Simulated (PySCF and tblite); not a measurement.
Values are calculated unless marked as measured or tabulated.
Conformers and averaged properties: C₆H₆F₂O, numbered as in [CH:1]#[C:2][C@@H:3]1[CH2:4][O:5][CH2:6][C:7]1([F:8])[F:9]

Search: ETKDG and KDG, MMFF94s, GFN2-xTB, 200 starts; geometries at GFN2-xTB. Weights use PBE0-D3(BJ)/def2-SVP (IEF-PCM, acetonitrile) energies plus GFN2-xTB zero-point and thermal terms (modes under about 100 cm⁻¹ blended into free rotors). Symmetry numbers and mirror images are counted. Conformers within 2.5 kcal/mol (GFN2-xTB free energy) were kept, 4 at most. GIAO shieldings: mPW1PW91/pcSseg-1 (IEF-PCM, acetonitrile). Shifts are against TMS (¹H), TMS (¹³C) at the same level; of two unlike H on one atom, a is the less shielded. Codes: tblite and PySCF.

The 5-ring runs over atoms 3–4–5–6–7.

```tsv
conformer	shape	symmetry	E(GFN2) kcal/mol	E(DFT) kcal/mol	G(298.15 K) kcal/mol	weight %	dipole D
1	5-ring between envelope and twist (ring torsions 41, -32, 9, 14, -33°)	C1	0.00	0.00	0.00	83.8	1.53
2	5-ring envelope (ring torsions -40, 28, -5, -17, 34°)	C1	0.47	1.04	0.97	16.2	1.68
```

Weights (%) against temperature:

| T (K) | 1 | 2 | S(mix) cal/mol/K |
| --- | --- | --- | --- |
| 250 | 87.7 | 12.3 | 0.74 |
| 298.15 | 83.8 | 16.2 | 0.88 |
| 350 | 80.2 | 19.8 | 0.99 |

Averaged shifts at 298.15 K. ¹H: 4.71 (H4a, 1H), 4.63 (H6a, 1H), 4.37 (H6b, 1H), 4.15 (H4b, 1H), 3.62 (H3, 1H), 2.19 (H1, 1H) ppm. ¹³C: 139.0 (C7), 83.7 (C1), 82.7 (C2), 81.9 (C6), 79.1 (C4), 44.0 (C3) ppm.

Coordinates of conformer 1 (Å):

```xyz
15

C     2.938    0.127    0.043
C     1.781    0.242   -0.236
C     0.374    0.352   -0.547
C    -0.409    1.265    0.418
O    -1.744    0.816    0.346
C    -1.707   -0.588    0.315
C    -0.403   -0.977   -0.408
F     0.276   -1.923    0.291
F    -0.640   -1.546   -1.619
H     3.957    0.037    0.272
H     0.244    0.694   -1.579
H    -0.013    1.156    1.438
H    -0.392    2.315    0.128
H    -1.677   -1.011    1.329
H    -2.589   -0.951   -0.214
```

Coordinates of conformer 2 (Å):

```xyz
15

C     2.762   -0.358   -0.377
C     1.711   -0.091    0.127
C     0.418    0.214    0.706
C    -0.451   -1.052    0.847
O    -1.063   -1.225   -0.412
C    -1.429    0.047   -0.886
C    -0.448    1.054   -0.256
F     0.267    1.731   -1.185
F    -1.125    2.022    0.428
H     3.693   -0.586   -0.802
H     0.547    0.742    1.653
H     0.130   -1.948    1.059
H    -1.209   -0.901    1.629
H    -1.359    0.049   -1.975
H    -2.450    0.311   -0.577
```

Shifts are unscaled: against experiment ¹³C can be off by 15 ppm or more and ¹H by 0.8 ppm.

Search and properties took 62 s on 1 thread of Arm Neoverse V2 (shared host) (rough), launched as `OMP_NUM_THREADS=1 python ens_run.py task.json out`.


Conformer gaps in def2-SVP on xTB geometries can be 2 kcal/mol too large for S=O, P=O and other polar bonds.